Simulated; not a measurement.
Ra II, configuration [Rn] 7s1. Method: scalar-relativistic Kohn-Sham, LDA (Slater exchange, Perdew-Wang correlation), spin-polarised, spherical densities, point nucleus; open shells are filled with parallel spins first (spin-orbit coupling, left out, can overturn this in heavy ions); hard spherical wall at 3 bohr; computed with a radial shooting solver on a logarithmic mesh with Libxc functionals.

Local quantities along the radius. ELF = 1/(1 + alpha^2) is the electron localisation function; alpha = (tau - tau_W)/tau_unif compares the Pauli kinetic energy density with that of the uniform gas (summed over spins). tau is taken from the large components.

r (bohr)	ELF	alpha
0.0006534	1.000	0.01876
0.0008576	1.000	0.02030
0.001126	1.000	0.02247
0.001478	0.999	0.02560
0.001939	0.999	0.03023
0.002546	0.999	0.03735
0.003341	0.998	0.04887
0.004386	0.995	0.06866
0.005757	0.989	0.1053
0.007556	0.969	0.1789
0.009918	0.898	0.3379
0.01302	0.686	0.6765
0.01709	0.408	1.204
0.02243	0.344	1.382
0.02944	0.526	0.9500
0.03864	0.721	0.6228
0.05072	0.705	0.6475
0.06658	0.451	1.104
0.08739	0.375	1.292
0.1147	0.637	0.7553
0.1506	0.674	0.6949
0.1976	0.337	1.402
0.2594	0.464	1.076
0.3405	0.716	0.6303
0.4469	0.534	0.9345
0.5866	0.335	1.410
0.77	0.608	0.8024
1.011	0.518	0.9646
1.327	0.407	1.206
1.741	0.522	0.9569
2.286	0.727	0.6129

On this mesh the ELF has minima near r = 0.020, 0.076, 0.23, 0.59, 1.3 bohr, which separate the shells, and maxima near 0.044 (0.74), 0.13 (0.71), 0.34 (0.72), 0.88 (0.62).

Timing: the calculation behind this took 0.39 s of wall time on one thread (processor not recorded).
